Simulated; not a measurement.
A made-up structure of C2H5NSi, closed shell:

```xyz
9
angstrom
C 0.2244 1.9490 -0.9887
C 0.1517 0.6973 -0.6119
Si -0.3308 -1.4765 1.3965
N -0.0712 -0.9037 -0.1790
H 1.1782 2.4688 -1.1004
H -0.6592 2.5484 -1.2163
H -0.0275 -1.6732 -0.8472
H 0.0163 -2.8027 1.7667
H -0.4284 -0.5979 2.5078
```

It is relaxed with PBE-D4/def2-SVP and then PBE0-D4/def2-TZVP. Atoms count as bonded within 1.22 times the sum of their covalent radii (H–H: 0.88 Å). The end point is not checked to be a true minimum.

(1) Does its bonding change? (A judgement: the text doesn't fix the answer.)

Answers

(1) By the calculation: No: no bond forms or breaks.

Where it ends: The first stage lowers the energy by 3.46 eV in 14 steps. It ends as C₂H₅NSi ([CH2][C][NH][SiH2]):
C1  (0.220, 1.692, -0.844)
C2  (0.083, 0.439, -0.561)
Si3  (-0.834, -1.470, 1.438)
N4  (-0.102, -0.737, -0.216)
H5  (1.194, 2.167, -0.794)
H6  (-0.639, 2.287, -1.134)
H7  (0.004, -1.436, -0.950)
H8  (0.368, -2.399, 1.538)
H9  (-0.241, -0.333, 2.250)
(Å)

Labels in which every atom is bracketed show which atoms are joined, not bond orders.

For scale, one of the runs: PBE0-D4/def2-TZVP relaxation, 160 basis functions, launched by `dft run in.yaml --threads 2 --pin off --events-out ev --progress --plain --max-ram 4352MiB`. Hardware: 2 CPU threads of an Intel Xeon 6975P-C, shared host. Wall time about 32 s.
